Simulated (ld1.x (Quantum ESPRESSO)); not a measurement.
## Pseudopotential generation for Ca (Z = 20): TM, PBE, scalar-relativistic.

```json
{"Element": "calcium (Ca)", "Generator": "ld1.x (Quantum ESPRESSO) 7.5", "Type": "norm-conserving Troullier–Martins (Kleinman–Bylander form)", "Functional": "PBE", "Relativity": "scalar-relativistic", "Frozen core": "[Ne]", "Valence charge": "10", "Reference configuration": "3s2 3p6 3d0 4s2 4p0", "Partial waves": "3s (bound): rc 1.40 bohr; 3p (bound): rc 1.15 bohr; 3d (bound, empty): rc 1.90 bohr", "Local potential": "the d channel", "Core correction": "none"}
```

Occupied shells without a wave of their own: 4s. They enter only through the test configuration that unscreens the potential.

All-electron outer shells of the reference configuration (PBE, scalar-relativistic, ld1.x):

```json
{"shell": "2s", "level (eV)": "-414.37", "outermost node (bohr)": "0.10", "outermost maximum (bohr)": "0.30"}
{"shell": "2p", "level (eV)": "-334.74", "outermost node (bohr)": "–", "outermost maximum (bohr)": "0.25"}
{"shell": "3s", "level (eV)": "-47.09", "outermost node (bohr)": "0.45", "outermost maximum (bohr)": "0.99"}
{"shell": "3p", "level (eV)": "-28.01", "outermost node (bohr)": "0.42", "outermost maximum (bohr)": "1.04"}
{"shell": "4s", "level (eV)": "-3.77", "outermost node (bohr)": "1.43", "outermost maximum (bohr)": "3.42"}
{"shell": "3d", "level (eV)": "-1.95", "outermost node (bohr)": "–", "outermost maximum (bohr)": "1.27"}
{"shell": "4p", "level (eV)": "-1.40", "outermost node (bohr)": "1.63", "outermost maximum (bohr)": "4.39"}
```

Q: Does the generator finish with these settings?

A: Yes, a potential is produced.

Q: Estimate the cutoffs (Ry, on a coarse ladder) from which the occupation-weighted sum of valence levels, in a spherical-Bessel basis at the reference potential, stays within 10 and 1 mRy of its value at 400 Ry.

A: 70 Ry and 120 Ry.

Q: Does the potential have ghost states?

A: No extra level below or beside the all-electron valence levels (s, p, d, f tested).

Q: Tests: 3s2 3p6 3d0 4s1 4p0; 3s2 3p6 3d0 4s0 4p0; 3s2 3p6 3d0 4s1.5 4p0; 3s2 3p6 3d0 4s1 4p1; 3s2 3p6 3d1 4s1 4p0; 3s2 3p6 3d0 4s0 4p1; 3s2 3p6 3d0.5 4s1.5 4p0. Which has the largest error in its energy relative to the reference configuration, and how large is it?

A: 3s2 3p6 3d0 4s0 4p1, with -151 meV (all-electron minus pseudo) on +9.36 eV.

Time and hardware: the run behind this took 1 s of wall time on one thread (processor not recorded).
